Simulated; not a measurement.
Task: Coulomb parameter of the 4f shell of the dysprosium ion Dy2+ in the model configuration [Xe] 4f8.5 6s1.5, as a second difference U = [E(n + 0.25) + E(n - 0.25) - 2 E(n)] / (0.25)^2 with all orbitals relaxed. "Bare": the charge of the atom changes with n. "Screened": the 6s shell takes up the change at fixed total charge, which measures U(4f,4f) + U(6s,6s) - 2 U(4f,6s). All-electron calculation, scalar-relativistic Kohn-Sham, LDA (Slater exchange, Perdew-Wang correlation), spin-unpolarised, spherical densities, point nucleus. Program: a radial shooting solver on a logarithmic mesh with Libxc functionals. Estimate both.

Result: U(bare) = 18.824 eV, U(screened by 6s) = 8.313 eV, against the Slater integral F0(4f,4f) = 32.177 eV with frozen orbitals.

Time and hardware: 5 timed runs behind this took 0.15 to 0.17 s of wall time each (median 0.15 s), on one thread (processor not recorded).
